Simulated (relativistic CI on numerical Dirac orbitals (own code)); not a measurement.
**Ts80+: q coefficients and field-shift factors**

These numbers are calculated, not measured: Dirac-Coulomb-Breit CI, KLI orbitals optimised for each configuration, derivatives by finite differences, unscaled Slater integrals, QED left out (own radial code, finite nucleus).

Configuration list (outside the closed core [Ar] 3d10): 4s2 4p6 4d, 4s2 4p6 4f, 4s2 4p5 4d2, 4s2 4p4 4d3, 4s2 4p5 4d 4f, 4s 4p6 4d2, 4s2 4p5 4f2, 4s 4p6 4d 4f. Levels of other configurations are missing.

With x = (α/α₀)² − 1 an excitation energy changes as ω = ω₀ + qx; K = 2q/ω₀ is the relative enhancement. Terms are leading LS components, so labels can repeat. The field-shift factor is F = δν/δ⟨r²⟩ for the transition from the lowest level.

Lowest level 4s2 4p6 4d 2D_3/2.

| Level | ω₀ (cm⁻¹) | q (cm⁻¹) | K | F (GHz/fm²) |
| --- | --- | --- | --- | --- |
| 4s2 4p6 4d 2D_5/2 | 1639374 | 1.732e+06 | 2.11 | 711 |
| 4s2 4p5 4d2 4D°_3/2 | 2648175 | 258100 | 0.195 | 876 |
| 4s2 4p5 4d2 4D°_1/2 | 2692917 | 278100 | 0.207 | 897 |
| 4s2 4p5 4d2 4F°_5/2 | 2709684 | 262700 | 0.194 | 877 |
| 4s2 4p5 4d2 2G°_7/2 | 2719108 | 254000 | 0.187 | 860 |
| 4s2 4p5 4d2 2P°_3/2 | 2860972 | 273100 | 0.191 | 895 |
| 4s2 4p5 4d2 4D°_5/2 | 4235240 | 1.981e+06 | 0.935 | 1590 |
| 4s2 4p5 4d2 4G°_9/2 | 4279706 | 1.979e+06 | 0.925 | 1570 |
| 4s2 4p5 4d2 4F°_7/2 | 4299541 | 1.986e+06 | 0.924 | 1590 |
| 4s2 4p5 4d2 4D°_3/2 | 4334164 | 1.991e+06 | 0.919 | 1610 |
| 4s2 4p5 4d2 4P°_5/2 | 4337422 | 1.987e+06 | 0.916 | 1600 |
| 4s2 4p5 4d2 2H°_11/2 | 4349077 | 1.976e+06 | 0.909 | 1570 |
| 4s2 4p5 4d2 2G°_7/2 | 4358940 | 1.98e+06 | 0.908 | 1600 |
| 4s2 4p5 4d2 2S°_1/2 | 4394328 | 1.987e+06 | 0.904 | 1610 |
| 4s2 4p5 4d2 2G°_7/2 | 4436351 | 1.985e+06 | 0.895 | 1620 |
| 4s2 4p5 4d2 4D°_5/2 | 4438038 | 1.982e+06 | 0.893 | 1610 |
| 4s2 4p5 4d2 4S°_3/2 | 4464307 | 1.993e+06 | 0.893 | 1630 |
| 4s2 4p5 4d2 2G°_9/2 | 4473185 | 1.981e+06 | 0.886 | 1620 |
| 4s2 4p6 4f 2F°_5/2 | 4502464 | 1.866e+06 | 0.829 | 1630 |
| 4s2 4p5 4d2 2D°_3/2 | 4679112 | 2.027e+06 | 0.866 | 1540 |
| 4s2 4p5 4d2 2P°_1/2 | 4745580 | 1.999e+06 | 0.842 | 1590 |
| 4s2 4p6 4f 2F°_5/2 | 4977451 | 1.865e+06 | 0.749 | 1670 |
| 4s2 4p6 4f 2F°_7/2 | 5264868 | 2.272e+06 | 0.863 | 1910 |

At this charge energies of transitions that change n are usually good to better than 1 %, and those within a shell (Δn = 0) to a few per cent.
